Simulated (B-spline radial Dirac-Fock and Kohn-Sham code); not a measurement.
**Scattering functions of Es²⁰⁺**

System: einsteinium as Es²⁰⁺ in the configuration [Xe] 4f14 5d10 6s1.

The run's input, task.json:

```json
{"items": [{
  "Z": 99,
  "q": 20,
  "cfg": [[1, 0, 2], [2, 0, 2], [2, 1, 6], [3, 0, 2], [3, 1, 6], [3, 2, 10], [4, 0, 2], [4, 1, 6], [4, 2, 10], [4, 3, 14], [5, 0, 2], [5, 1, 6], [5, 2, 10], [6, 0, 1]],
  "A": 252,
  "rrms": 5.8505,
  "do": ["scatter"],
  "s": [0.0, 0.05, 0.1, 0.15, 0.2, 0.25, 0.3, 0.35, 0.4, 0.45, 0.5, 0.6, 0.7, 0.8, 0.9, 1.0, 1.1, 1.2, 1.4, 1.6, 1.8, 2.0, 2.5, 3.0, 3.5, 4.0, 5.0, 6.0],
  "pz": [0, 0.1, 0.14, 0.21, 0.3, 0.44, 0.64, 0.93, 1.3, 1.9, 2.8, 4.1, 5.9, 8.6, 12.0, 18.0, 26.0, 38.0, 55.0, 79.0, 120.0],
  "hv_scatter": [1000, 2000, 5000, 17479.3, 30000, 50000, 100000, 200000]
}]}
```

Run with: `python xray_run.py task.json out`

These are calculated numbers from a radial finite-basis atomic code; the model is relativistic Hartree-Fock (Dirac-Fock) wave functions, averaged over the configuration. f₀ is the Fourier transform of the spherical electron density, S the Waller-Hartree incoherent function, and s = sin θ/λ. The electron scattering factor follows from the Mott-Bethe formula f_e = 0.023934 Å⁻¹·(Z − f₀)/s².

| s (Å⁻¹) | f₀ | S | f_e (Å) |
| --- | --- | --- | --- |
| 0 | 79.000 | 0.000 | – |
| 0.05 | 78.742 | 0.232 | 193.947 |
| 0.1 | 77.977 | 0.903 | 50.317 |
| 0.15 | 76.738 | 1.946 | 23.681 |
| 0.2 | 75.073 | 3.268 | 14.316 |
| 0.25 | 73.048 | 4.773 | 9.938 |
| 0.3 | 70.733 | 6.374 | 7.517 |
| 0.35 | 68.206 | 8.011 | 6.017 |
| 0.4 | 65.542 | 9.648 | 5.005 |
| 0.45 | 62.810 | 11.268 | 4.277 |
| 0.5 | 60.073 | 12.865 | 3.727 |
| 0.6 | 54.779 | 15.989 | 2.940 |
| 0.7 | 49.936 | 19.014 | 2.397 |
| 0.8 | 45.666 | 21.924 | 1.995 |
| 0.9 | 41.969 | 24.702 | 1.685 |
| 1 | 38.779 | 27.334 | 1.441 |
| 1.1 | 36.000 | 29.798 | 1.246 |
| 1.2 | 33.540 | 32.071 | 1.088 |
| 1.4 | 29.290 | 36.027 | 0.851 |
| 1.6 | 25.667 | 39.331 | 0.686 |
| 1.8 | 22.566 | 42.216 | 0.565 |
| 2 | 19.988 | 44.840 | 0.473 |
| 2.5 | 15.669 | 50.638 | 0.319 |
| 3 | 13.334 | 55.500 | 0.228 |
| 3.5 | 11.665 | 59.349 | 0.171 |
| 4 | 10.111 | 62.269 | 0.133 |
| 5 | 7.428 | 66.324 | 0.088 |
| 6 | 5.778 | 69.108 | 0.062 |

f₀ starts at the number of electrons, 79, and has fallen to half at s ≈ 0.98 Å⁻¹. The sum of ⟨r²⟩ over the electrons is 14.08 bohr². For an ion f_e diverges as s goes to zero, because of the net charge.
